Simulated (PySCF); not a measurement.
How methods differ on the ionisation energy of Fr⁵⁸⁺

Fr⁵⁸⁺ [Ar] 3d10 4s1 [4s1/2^1, M_J = 1/2] → Fr⁵⁹⁺ [Ar] 3d10, as a difference of total energies. All numbers are calculated (PySCF 2.14, the two-component X2C-1e Hamiltonian, in an uncontracted even-tempered set (16 s from 9.9 bohr⁻², ratio 2.8; 13 p from 13 bohr⁻², ratio 2.8; 8 d from 23 bohr⁻², ratio 2.8; 4 f from 50 bohr⁻², ratio 3)). Correlated levels: [Ne] frozen; the 72 highest virtual spinors dropped. "Screened" scales the spin-orbit matrix elements by Boettger's factors to mimic the two-electron term; Breit and QED terms are absent.

```tsv
method	ionisation energy (eV)
GHF (spin-free)	3884.4
GMP2 (spin-free)	3885.7
GHF (screened spin-orbit)	3883.4
GMP2 (screened spin-orbit)	3884.8
```

Breit and QED terms and the two-electron picture change are absent.

For comparison: 3907 ± 4 eV (semi-empirical (NIST evaluation); NIST Atomic Spectra Database, ionization energies).
